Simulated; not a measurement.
S+, configuration [He] 2s2 2p5 3s2 3p3 4f1 (not the ground configuration). All-electron calculation, non-relativistic Kohn-Sham, PBEsol, spin-polarised, spherical densities, point nucleus; open shells are filled with parallel spins first. Program: a radial shooting solver on a logarithmic mesh with Libxc functionals.

Normalised radial functions P(r) = r R(r), r in bohr:

```
   r/bohr * 2s down, o 3s up (the largest magnitude, 1.51, reaches the edge; | marks zero, & curves that meet)
 0.003612                             |o*
 0.005564                             |o *
  0.00857                             | o  *
   0.0132                             | o    *
  0.02033                             |  o     *
  0.03107                             |   o      *
  0.04786                             |    o       *
  0.07372                             |   o      *
   0.1136                             |o  *
   0.1749                    *     o  |
   0.2694       *             o       |
    0.415  *                   o      |
   0.6392           *                 | o
   0.9846                       *     |             o
    1.517                            *|               o
    2.336                             *       o
     3.57                             * o
    5.499                             &
     8.47                             &
    13.05                             &
     20.1                             &
```

2s down: eigenvalue -251.56 eV, 1 radial node at r = 0.133 bohr, <r> = 0.471 bohr, 90 % of the charge inside 0.735 bohr. 3s up: eigenvalue -40.965 eV, 2 radial nodes at r = 0.129, 0.584 bohr, <r> = 1.49 bohr, 90 % of the charge inside 2.21 bohr.

Cost: the run behind this took 0.1 s of wall time on one thread (processor not recorded).
